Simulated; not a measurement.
The nobelium ion No19+, 83 electrons, occupied as [Hg] 5f3 (the NIST ground configuration).

All-electron calculation, non-relativistic Kohn-Sham, LB94 model potential, spin-polarised, spherical densities, point nucleus; open shells are filled with parallel spins first (spin-orbit coupling, left out, can overturn this in heavy ions); relativity is left out, which matters for an element this heavy. Program: a radial shooting solver on a logarithmic mesh with Libxc functionals.

Energy parts (eV):
| part | energy |
|---|---|
| kinetic | 890308.05 |
| electron-nucleus | -2075766.86 |
| Hartree | 309908.60 |
(The LB94 potential has no energy functional, so no total or exchange-correlation energy is given.)

Orbitals (lengths in bohr, moments of r in powers of bohr; r(max) is where P^2 peaks; r(90%) holds 90 % of the orbital's charge):
\begin{tabular}{lrrrrr}
orbital & occ. & eigenvalue (eV) & r(90%) & r(max) & <r^2> \\ \hline
1s up & 1 & -125161.7 & 0.0263 & 0.009840 & 0.0002927 \\
1s down & 1 & -125161.7 & 0.0263 & 0.009840 & 0.0002927 \\
2s up & 1 & -22544.47 & 0.0944 & 0.05306 & 0.004458 \\
2s down & 1 & -22544.52 & 0.0944 & 0.05306 & 0.004458 \\
2p up & 3 & -21910.25 & 0.0837 & 0.04100 & 0.003262 \\
2p down & 3 & -21910.29 & 0.0837 & 0.04100 & 0.003262 \\
3s up & 1 & -6207.669 & 0.221 & 0.1424 & 0.02639 \\
3s down & 1 & -6207.142 & 0.221 & 0.1424 & 0.02639 \\
3p up & 3 & -5888.124 & 0.214 & 0.1332 & 0.02394 \\
3p down & 3 & -5887.682 & 0.214 & 0.1332 & 0.02394 \\
3d up & 5 & -5288.512 & 0.191 & 0.1033 & 0.01793 \\
3d down & 5 & -5288.273 & 0.191 & 0.1033 & 0.01793 \\
4s up & 1 & -1968.510 & 0.452 & 0.3066 & 0.1141 \\
4s down & 1 & -1968.410 & 0.452 & 0.3066 & 0.1141 \\
4p up & 3 & -1814.753 & 0.453 & 0.3023 & 0.1132 \\
4p down & 3 & -1814.613 & 0.453 & 0.3024 & 0.1132 \\
4d up & 5 & -1526.259 & 0.453 & 0.2884 & 0.1091 \\
4d down & 5 & -1526.004 & 0.453 & 0.2885 & 0.1092 \\
4f up & 7 & -1123.297 & 0.439 & 0.2387 & 0.09584 \\
4f down & 7 & -1122.801 & 0.439 & 0.2388 & 0.09592 \\
5s up & 1 & -748.9419 & 0.873 & 0.6060 & 0.4346 \\
5s down & 1 & -747.7421 & 0.872 & 0.6055 & 0.4336 \\
5p up & 3 & -683.7488 & 0.901 & 0.6175 & 0.4583 \\
5p down & 3 & -682.4663 & 0.900 & 0.6170 & 0.4571 \\
5d up & 5 & -565.9451 & 0.964 & 0.6424 & 0.5144 \\
5d down & 5 & -564.5077 & 0.963 & 0.6416 & 0.5128 \\
5f up & 3 & -416.4684 & 1.10 & 0.6913 & 0.6418 \\
5f down & 0 & -414.8256 & 1.10 & 0.6899 & 0.6391 \\
6s up & 1 & -381.8621 & 1.55 & 1.124 & 1.396 \\
6s down & 1 & -379.8776 & 1.55 & 1.124 & 1.399 \\
6p up & 0 & -354.0593 & 1.61 & 1.167 & 1.508 \\
6p down & 0 & -352.1405 & 1.61 & 1.167 & 1.513 \\
7s up & 0 & -235.5735 & 2.42 & 1.859 & 3.500 \\
7s down & 0 & -234.8151 & 2.43 & 1.863 & 3.517 \\
\end{tabular}

The highest occupied level is 6s down at -379.88 eV. The configuration is held as typed, so some empty levels lie below it. For comparison, the ionisation energy in NIST's Atomic Spectra Database is 422 eV (theoretical). In exact Kohn-Sham theory the highest level is minus the ionisation energy, but local and semilocal functionals leave it too shallow, through self-interaction and a potential that decays too fast; potentials with the right tail come closer. The electron density at the nucleus is 7.692e+05 e/bohr^3. Summed over all electrons, <r^2> = 17.22 bohr^2, which gives a Langevin (diamagnetic) susceptibility term of -13.6 x 10^-6 cm^3/mol.

The calculation behind this needed 0.29 s of wall time on one thread (processor not recorded).
